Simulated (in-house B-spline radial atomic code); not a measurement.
Orbital energies and mean radii along the 15-electron series, configuration 1s2 2s2 2p6 3s2 3p1/2(2) 3p3/2(1). The effective charge is n√(-2ε), a non-relativistic measure. Computed with a B-spline radial code for spherical atoms: Dirac-Hartree-Fock, jj configuration that fills j = l - 1/2 first, finite nuclei.

```json
{"ion": "Md86+", "Z": "101", "energy of 3p1/2 (Eh)": "-529.5", "mean radius of 3p1/2 (bohr)": "0.11126", "energy of 3s1/2 (Eh)": "-540.69", "mean radius of 3s1/2 (bohr)": "0.11997", "energy of 2s1/2 (Eh)": "-1357.08", "mean radius of 2s1/2 (bohr)": "0.048168", "energy of 3p3/2 (Eh)": "-466.76", "mean radius of 3p3/2 (bohr)": "0.12808", "effective charge of 3p1/2": "97.627"}
{"ion": "No87+", "Z": "102", "energy of 3p1/2 (Eh)": "-543.71", "mean radius of 3p1/2 (bohr)": "0.1095", "energy of 3s1/2 (Eh)": "-555.08", "mean radius of 3s1/2 (bohr)": "0.11815", "energy of 2s1/2 (Eh)": "-1394.15", "mean radius of 2s1/2 (bohr)": "0.047369", "energy of 3p3/2 (Eh)": "-477.58", "mean radius of 3p3/2 (bohr)": "0.12657", "effective charge of 3p1/2": "98.928"}
{"ion": "Lr88+", "Z": "103", "energy of 3p1/2 (Eh)": "?", "mean radius of 3p1/2 (bohr)": "?", "energy of 3s1/2 (Eh)": "?", "mean radius of 3s1/2 (bohr)": "?", "energy of 2s1/2 (Eh)": "?", "mean radius of 2s1/2 (bohr)": "?", "energy of 3p3/2 (Eh)": "?", "mean radius of 3p3/2 (bohr)": "?", "effective charge of 3p1/2": "?"}
{"ion": "Rf89+", "Z": "104", "energy of 3p1/2 (Eh)": "-573.07", "mean radius of 3p1/2 (bohr)": "0.10605", "energy of 3s1/2 (Eh)": "-584.77", "mean radius of 3s1/2 (bohr)": "0.11459", "energy of 2s1/2 (Eh)": "-1470.92", "mean radius of 2s1/2 (bohr)": "0.045806", "energy of 3p3/2 (Eh)": "-499.61", "mean radius of 3p3/2 (bohr)": "0.12364", "effective charge of 3p1/2": "101.56"}
{"ion": "Db90+", "Z": "105", "energy of 3p1/2 (Eh)": "?", "mean radius of 3p1/2 (bohr)": "?", "energy of 3s1/2 (Eh)": "?", "mean radius of 3s1/2 (bohr)": "?", "energy of 2s1/2 (Eh)": "?", "mean radius of 2s1/2 (bohr)": "?", "energy of 3p3/2 (Eh)": "?", "mean radius of 3p3/2 (bohr)": "?", "effective charge of 3p1/2": "?"}
{"ion": "Sg91+", "Z": "106", "energy of 3p1/2 (Eh)": "-603.74", "mean radius of 3p1/2 (bohr)": "0.1027", "energy of 3s1/2 (Eh)": "-615.77", "mean radius of 3s1/2 (bohr)": "0.11113", "energy of 2s1/2 (Eh)": "-1551.51", "mean radius of 2s1/2 (bohr)": "0.044282", "energy of 3p3/2 (Eh)": "-522.2", "mean radius of 3p3/2 (bohr)": "0.12082", "effective charge of 3p1/2": "104.25"}
{"ion": "Bh92+", "Z": "107", "energy of 3p1/2 (Eh)": "-619.59", "mean radius of 3p1/2 (bohr)": "0.10106", "energy of 3s1/2 (Eh)": "-631.77", "mean radius of 3s1/2 (bohr)": "0.10944", "energy of 2s1/2 (Eh)": "-1593.32", "mean radius of 2s1/2 (bohr)": "0.043534", "energy of 3p3/2 (Eh)": "-533.7", "mean radius of 3p3/2 (bohr)": "0.11945", "effective charge of 3p1/2": "105.61"}
{"ion": "Hs93+", "Z": "108", "energy of 3p1/2 (Eh)": "-635.81", "mean radius of 3p1/2 (bohr)": "0.099439", "energy of 3s1/2 (Eh)": "-648.14", "mean radius of 3s1/2 (bohr)": "0.10777", "energy of 2s1/2 (Eh)": "-1636.2", "mean radius of 2s1/2 (bohr)": "0.042794", "energy of 3p3/2 (Eh)": "-545.35", "mean radius of 3p3/2 (bohr)": "0.11811", "effective charge of 3p1/2": "106.98"}
```

Fill in the row of Lr88+.

energy of 3p1/2 (Eh): -558.23; mean radius of 3p1/2 (bohr): 0.10776; energy of 3s1/2 (Eh): -569.76; mean radius of 3s1/2 (bohr): 0.11635; energy of 2s1/2 (Eh): -1432.06; mean radius of 2s1/2 (bohr): 0.046583; energy of 3p3/2 (Eh): -488.53; mean radius of 3p3/2 (bohr): 0.12509; effective charge of 3p1/2: 100.24.

Fill in the row of Db90+.

energy of 3p1/2 (Eh): -588.23; mean radius of 3p1/2 (bohr): 0.10437; energy of 3s1/2 (Eh): -600.1; mean radius of 3s1/2 (bohr): 0.11285; energy of 2s1/2 (Eh): -1510.73; mean radius of 2s1/2 (bohr): 0.045039; energy of 3p3/2 (Eh): -510.84; mean radius of 3p3/2 (bohr): 0.12222; effective charge of 3p1/2: 102.9.

How does the screening of 3p1/2 change?

Z less the effective charge goes from 3.37 at Z = 101 to 1.02 at Z = 108.

Time and hardware: 8 timed runs behind this took 0.14 to 0.23 s of wall time each (median 0.2 s), on one thread (processor not recorded).
